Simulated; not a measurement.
Complexes of Mn with 5 d electrons: gap (eV) at several levels, gas phase, relaxed structures. HOMO and LUMO are taken over both spins. Names give formal oxidation states. A dash marks a value that wasn't run or was left out as unsound. The structures are stationary points that may keep the symmetry of their start. Remarks come from the PBE and PBE0 runs and from stability tests at other levels; not every state was tested.

```json
{"species": "trans-MnF2(NH3)4 (MnN4F2H12)", "state": "doublet", "geometry": "PBE-D4/def2-SVP", "PBE-D4/def2-SVP": "0.36", "PBE-D4/def2-TZVP": "0.52", "r2SCAN-D4/def2-TZVP": "–", "B3LYP-D4/6-31G": "2.09", "PBE0-D4/def2-SVP": "3.05", "PBE0-D4/def2-TZVP": "3.37", "remarks": "sextet lower at PBE0, spin-contaminated (⟨S²⟩ up to 1.02)"}
{"species": "[Mn(bpy)2]2+ (C20H16MnN4²⁺)", "state": "sextet", "geometry": "r2SCAN-D4/def2-SVP", "PBE-D4/def2-SVP": "2.37", "PBE-D4/def2-TZVP": "2.29", "r2SCAN-D4/def2-TZVP": "2.94", "B3LYP-D4/6-31G": "4.41", "PBE0-D4/def2-SVP": "4.88", "PBE0-D4/def2-TZVP": "4.81", "remarks": "–"}
{"species": "MnF2", "state": "sextet", "geometry": "PBE0-D4/def2-TZVP", "PBE-D4/def2-SVP": "2.55", "PBE-D4/def2-TZVP": "2.53", "r2SCAN-D4/def2-TZVP": "3.99", "B3LYP-D4/6-31G": "4.72", "PBE0-D4/def2-SVP": "5.96", "PBE0-D4/def2-TZVP": "6.09", "remarks": "–"}
{"species": "Mn tetrabenzoporphyrin (C36H20MnN4)", "state": "quartet", "geometry": "PBE-D4/def2-SVP", "PBE-D4/def2-SVP": "0.25", "PBE-D4/def2-TZVP": "0.26", "r2SCAN-D4/def2-TZVP": "0.45", "B3LYP-D4/6-31G": "1.62", "PBE0-D4/def2-SVP": "2.27", "PBE0-D4/def2-TZVP": "2.00", "remarks": "sextet lower at PBE0, spin-contaminated (⟨S²⟩ up to 3.97)"}
{"species": "trans-MnF2(en)2 (C4H16F2MnN4)", "state": "sextet", "geometry": "r2SCAN-D4/def2-SVP", "PBE-D4/def2-SVP": "1.76", "PBE-D4/def2-TZVP": "1.70", "r2SCAN-D4/def2-TZVP": "2.97", "B3LYP-D4/6-31G": "4.13", "PBE0-D4/def2-SVP": "5.05", "PBE0-D4/def2-TZVP": "5.12", "remarks": "–"}
{"species": "Mn(C5H4F)2 (C10H8F2Mn)", "state": "sextet", "geometry": "r2SCAN-D4/def2-SVP", "PBE-D4/def2-SVP": "1.02", "PBE-D4/def2-TZVP": "0.93", "r2SCAN-D4/def2-TZVP": "1.85", "B3LYP-D4/6-31G": "3.49", "PBE0-D4/def2-SVP": "4.21", "PBE0-D4/def2-TZVP": "4.08", "remarks": "doublet lower at PBE"}
{"species": "Mn(bpy)Br2 (C10H8Br2MnN2)", "state": "sextet", "geometry": "PBE-D4/def2-SVP", "PBE-D4/def2-SVP": "0.82", "PBE-D4/def2-TZVP": "0.91", "r2SCAN-D4/def2-TZVP": "1.31", "B3LYP-D4/6-31G": "–", "PBE0-D4/def2-SVP": "2.86", "PBE0-D4/def2-TZVP": "3.04", "remarks": "–"}
{"species": "Mn(nacnacMe)2 (C14H26MnN4)", "state": "sextet", "geometry": "PBE-D4/def2-SVP", "PBE-D4/def2-SVP": "1.11", "PBE-D4/def2-TZVP": "0.98", "r2SCAN-D4/def2-TZVP": "1.68", "B3LYP-D4/6-31G": "3.15", "PBE0-D4/def2-SVP": "3.80", "PBE0-D4/def2-TZVP": "3.67", "remarks": "–"}
{"species": "MnMe2 (C2H6Mn)", "state": "sextet", "geometry": "r2SCAN-D4/def2-TZVP", "PBE-D4/def2-SVP": "1.80", "PBE-D4/def2-TZVP": "1.81", "r2SCAN-D4/def2-TZVP": "3.01", "B3LYP-D4/6-31G": "–", "PBE0-D4/def2-SVP": "4.51", "PBE0-D4/def2-TZVP": "4.56", "remarks": "–"}
{"species": "Mn(dme)(tfac)2 (C14H18F6MnO6)", "state": "sextet", "geometry": "PBE-D4/def2-SVP", "PBE-D4/def2-SVP": "1.36", "PBE-D4/def2-TZVP": "1.28", "r2SCAN-D4/def2-TZVP": "1.92", "B3LYP-D4/6-31G": "3.45", "PBE0-D4/def2-SVP": "4.36", "PBE0-D4/def2-TZVP": "4.26", "remarks": "–"}
```

Cost: 113 timed runs behind this (inputs of 3 to 61 atoms) took 0.55 s to 3.6 min of wall time each (median 15 s), on 2 to 8 threads of various AMD EPYC, Arm Neoverse and Intel Xeon processors, plus one NVIDIA H100 GPU for 69 of the runs. For example: PBE0-D4/def2-TZVP relaxation (3 atoms), 4 s on 4 threads; PBE-D4/def2-SVP single point (10 runs, 3 to 61 atoms), 0.55 to 18 s each on 2 to 8 threads, plus one NVIDIA H100 GPU for 6 of the runs; PBE-D4/def2-TZVP single point (27 runs, 3 to 61 atoms), 0.8 to 47 s each on 2 to 8 threads, plus one NVIDIA H100 GPU for 16 of the runs; r2SCAN-D4/def2-TZVP single point (23 runs, 3 to 61 atoms), 1.6 to 74 s each on 2 to 8 threads, plus one NVIDIA H100 GPU for 15 of the runs; r2SCAN-D4/def2-TZVP relaxation (9 atoms), 30 s on 4 threads; r2SCAN-D4/def2-SVP relaxation (3 runs, 21 to 41 atoms), 22 s to 3.6 min each on 2 to 8 threads, plus one NVIDIA H100 GPU for 2 of the runs. This isn't a like-for-like benchmark. The hosts and some GPUs were shared, and the program was a development build.
